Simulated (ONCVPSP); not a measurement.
## U, ONCV: configuration errors across variants

ONCVPSP 4.0.1 input, shortened (lines: element, Z, core and valence counts, functional; n l f; lmax; l rc ep ncon nbas qcut; lloc lpopt rc5 dvloc0; l nproj debl; icmod fcfact rcfact), PBE, fully relativistic:

```
  U 92.00   13    5        4      upf
    1    0    2.00
    2    0    2.00
    2    1    6.00
    3    0    2.00
    3    1    6.00
    3    2   10.00
    4    0    2.00
    4    1    6.00
    4    2   10.00
    4    3   14.00
    5    0    2.00
    5    1    6.00
    5    2   10.00
    5    3    3.00
    6    0    2.00
    6    1    6.00
    6    2    1.00
    7    0    2.00
    3
    0    2.55    0.00    5    8    5.70
    1    2.00    0.00    3    7    3.80
    2    4.00    0.00    4    9    4.60
    3    1.75    0.00    4    9   10.80
    4    5    1.65    0.00
    0    2    1.50
    1    2    0.80
    2    3    3.30
    3    3    0.60
    3    5.75    1.35
```

Open shells are filled in proportion to 2j + 1.

All-electron excitation energies from the reference (eV): (1) 5f3 6s2 6p6 6d1 7s1 6.716; (2) 5f3 6s2 6p6 6d1 7s0 18.764; (3) 5f3 6s1 6p6 6d1 7s2 52.587.

Errors AE − PS in meV (a dash: test not solved or not reliable):

```csv
change,(1),(2),(3),bound ghosts,GHOST(+) flags above zero
base,-1.7,-7.9,-57,none,"s, p3/2, d5/2, p1/2"
"core correction Teter function, fcfact 1.3, rcfact 1.35",-1.5,-6.6,-45,none,"s, p3/2, d5/2, p1/2"
"core correction Teter function, fcfact 2.2, rcfact 1.35",-1.5,-6.8,-48,none,"s, p3/2, d5/2, p1/2"
"core correction Teter function, fcfact 3.4, rcfact 1.35",-1.6,-7.2,-51,none,"s, p3/2, d5/2, p1/2"
"core correction Teter function, fcfact 4, rcfact 1.35",-1.6,-7.4,-53,none,"s, p3/2, d5/2, p1/2"
"core correction Teter function, fcfact 5.2, rcfact 1.35",-1.7,-7.8,-56,none,"s, p3/2, d5/2, p1/2"
"core correction Teter function, fcfact 5.6, rcfact 1.35",-1.7,-7.9,-56,none,"s, p3/2, d5/2, p1/2"
"core correction Teter function, fcfact 7.4, rcfact 1.35",-1.7,-8.4,-60,none,"s, p3/2, d5/2, p1/2"
```

Task: Give the same row for: core correction Teter function, fcfact 6.6, rcfact 1.35.

Result: -1.7, -8.2, -59; bound ghosts: none; GHOST(+) flags above zero: s, p3/2, d5/2, p1/2.

Cost: 8 timed runs behind this took 14 to 15 s of wall time each (median 14 s), on one thread (processor not recorded).
